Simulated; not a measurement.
The numbers below are computed, except where a source is named.
Question: Coulomb parameter of the 4f shell of the gadolinium ion Gd2+ in the model configuration [Xe] 4f5 5d1 6p2, as a second difference U = [E(n + 0.5) + E(n - 0.5) - 2 E(n)] / (0.5)^2 with all orbitals relaxed. "Bare": the charge of the atom changes with n. "Screened": the 6p shell takes up the change at fixed total charge, which measures U(4f,4f) + U(6p,6p) - 2 U(4f,6p). Code: a radial shooting solver on a logarithmic mesh with Libxc functionals. Model: scalar-relativistic Kohn-Sham, LDA (Slater exchange, Perdew-Wang correlation), spin-unpolarised, spherical densities, finite nucleus; Fermi nuclear charge, rms radius 5.1569 fm. Estimate both.

Answer: U(bare) = 19.887 eV, U(screened by 6p) = 10.790 eV, against the Slater integral F0(4f,4f) = 32.567 eV with frozen orbitals.

Timing: 5 timed runs behind this took 0.19 to 0.21 s of wall time each (median 0.2 s), on one thread (processor not recorded).
